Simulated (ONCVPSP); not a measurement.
# curium (Cm): variants of one ONCV potential

Base potential:

```
Element                 : curium (Cm)
Generator               : ONCVPSP 4.0.1
Type                    : optimised norm-conserving Vanderbilt (ONCV)
Functional              : LDA (Perdew-Zunger)
Relativity              : scalar-relativistic
Frozen core             : [Xe] 4f14
Valence charge          : 28
Reference configuration : 5d10 5f7 6s2 6p6 6d2 7s1
Partial waves           : 6s+7s: rc 2.55 bohr, ncon 4, nbas 8, qcut 4.5 1/bohr, 2 projectors; 6p: rc 2.75 bohr, ncon 4, nbas 7, qcut 4.5 1/bohr, 2 projectors, debl 2.1 Ha; 5d+6d: rc 1.50 bohr, ncon 5, nbas 9, qcut 9.4 1/bohr, 2 projectors; 5f: rc 1.00 bohr, ncon 3, nbas 7, qcut 12 1/bohr, 1 projector
Local potential         : polynomial inside 0.90 bohr (lpopt 5, dvloc0 0 Ha)
Core correction         : Teter function, fcfact 2, rcfact 1.25
```

Cutoffs, loose and tight: the cutoffs (Ha) at which the residual kinetic energy of the hardest occupied pseudo-wave falls to 1 and 0.1 mHa per electron. They do not see the model core or the augmentation charge, which bear on the density cutoff. Test errors are all-electron minus pseudo excitation energies from the reference, over the configurations 5d10 5f7 6s2 6p6 6d1 7s2; 5d10 5f7 6s2 6p6 6d1 7s1; 5d10 5f7 6s2 6p6 6d1 7s0; 5d9 5f7 6s2 6p6 6d1 7s2. A dash means not determined; rows that change the core or the reference have their own tests.

A true bound ghost makes a file unfit for plane-wave use even where its test errors are small: the radial tests pick states by their node count and pass the ghost by.

```tsv
change	outcome	cutoff, loose	cutoff, tight	bound ghosts	GHOST(+) flags above zero	largest test error (meV)
base	generated	68 Ha	186 Ha	s, p	s	+100
core correction Teter function, fcfact 2, rcfact 1.1	generated	68 Ha	186 Ha	s, p	s	+102
p: rc 2.56	generated	68 Ha	186 Ha	s, p	s	+89
core correction Teter function, fcfact 4.7, rcfact 1.25	generated	68 Ha	186 Ha	s, p	s	+96
```

Cost: 4 timed runs behind this took 20 to 21 s of wall time each, on one thread (processor not recorded).
